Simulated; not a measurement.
C$_{4}$H$_{7}$B (`BC=C1CC1`), relaxed with RKS PBE-D4/def2-SVP in the Gaussian-basis code of the program from a rough embedded geometry. The force threshold is 0.03 eV/Å; the program also tests the step.

The species carries charge 0 and has multiplicity 1.

Start:

```xyz
12

B     1.580    1.470   -0.637
C     1.013    0.623    0.506
C    -0.043   -0.123    0.311
C    -1.209   -0.777   -0.536
C    -1.072   -1.182    0.800
H     1.009    1.542   -1.702
H     2.484    2.191   -0.451
H     1.475    0.595    1.490
H    -1.986    0.030   -0.801
H    -0.804   -1.406   -1.373
H    -1.799   -0.750    1.485
H    -0.648   -2.213    0.908
```

```
step  energy (eV)  largest force (eV/Å)  largest move (Å)
   1   -4924.7609                 5.242             0.000
   2   -4925.3775                 2.128             0.161
   3   -4925.4144                 1.874             0.200
   4   -4925.6347                 0.467             0.164
   5   -4925.6368                 0.507             0.103
   6   -4925.6549                 0.074             0.083
   7   -4925.6594                 0.023             0.049
```

End:

```xyz
12

B     1.539    1.493   -0.632
C     0.996    0.609    0.502
C    -0.086   -0.183    0.312
C    -1.123   -0.657   -0.611
C    -1.033   -1.174    0.839
H     0.977    1.488   -1.714
H     2.519    2.199   -0.473
H     1.461    0.581    1.505
H    -1.950    0.026   -0.872
H    -0.828   -1.335   -1.431
H    -1.797   -0.842    1.564
H    -0.675   -2.205    1.012
```

Hardware: 4 threads of an Arm Neoverse V2 on a shared host. Wall time 6 s, peak host memory 0.14 GiB.
